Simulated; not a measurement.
Input:

Input:
```yaml
crystal:
  periodic: [false, false, false]
  atoms:
    - {symbol: Y, position_ang: [-0.00000000, -0.00000000, -0.38613944]}
    - {symbol: O, position_ang: [0.00000000, 0.00000000, 1.56699291]}
    - {symbol: H, position_ang: [0.00000000, 0.00000000, 2.52349477]}
basis:
  gaussian:
    orbitals: def2-TZVPD
hamiltonian:
  xc: {name: PBE0}
magnetization: {spin_polarized: true, initial_magnetization: 2}
```

### Question
What final total energy does it print?

### Answer
-114.07177 Eh (PBE0/def2-TZVPD). The basis has 89 functions.

This state (charge 0, triplet) is run at the relaxed geometry of the species with charge 0 and multiplicity 1, and is a spin state other than that species' own.
